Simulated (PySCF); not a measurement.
# Computed vibrations of [Ra(H2O)3]2+

[Ra(H2O)3]2+ (singlet). PySCF 2.14.0, RKS PBE0, Ra CRENBL with ECP78, O def2-SVP, H def2-SVP; non-relativistic Hamiltonian with scalar-relativistic core potentials where named; density fitting; no spin-orbit coupling. Central differences of gradients.

```xyz
10

Ra    0.0000    0.0000    0.0000
O     2.7461    0.0000    0.0000
H     3.3503    0.0000    0.7599
H     3.3503    0.0000   -0.7599
O    -1.3730    2.3782    0.0000
H    -1.6751    2.9015    0.7599
H    -1.6751    2.9015   -0.7599
O    -1.3731   -2.3782    0.0000
H    -1.6752   -2.9015    0.7599
H    -1.6752   -2.9015   -0.7599
```

Run from Python with OMP_NUM_THREADS=2. Where DIIS fails, smearing, a level shift and second-order steps follow.
It took 36 s on 2 threads of Arm Neoverse V1, with other jobs on the host.

Task: What are the harmonic wavenumbers and infrared intensities?

Result: Modes are labelled in D3h; negative numbers are unstable modes, those under 60 cm⁻¹ near the noise; a finer grid moves soft modes by up to 10 cm⁻¹.
```tsv
cm⁻¹	km/mol	symmetry
-96	–	a1''
-92	–	e''
-92	–	e''
-21	–	a2''
-12	–	e'
-12	–	e'
248	0.0	a1'
248	10.1	e'
248	10.1	e'
465	0.0	e''
465	0.0	e''
473	241.4	a2''
492	0.0	a2'
511	487.2	e'
511	487.2	e'
1682	137.1	e'
1682	137.1	e'
1684	0.0	a1'
3793	265.7	e'
3793	265.7	e'
3796	0.0	a1'
3854	0.0	e''
3854	0.0	e''
3854	632.5	a2''
```

Task: Is this a minimum?

Result: No: 3 unstable (and 3 more above −25 cm⁻¹, within the noise); the lowest moves the atoms so:
```
Ra   0.00  0.00  0.00
O    0.00  0.00  0.00
H    0.00  0.41  0.00
H    0.00 -0.41  0.00
O    0.00  0.00  0.00
H   -0.35 -0.20  0.00
H    0.35  0.20  0.00
O    0.00  0.00  0.00
H    0.35 -0.20  0.00
H   -0.35  0.20  0.00
```
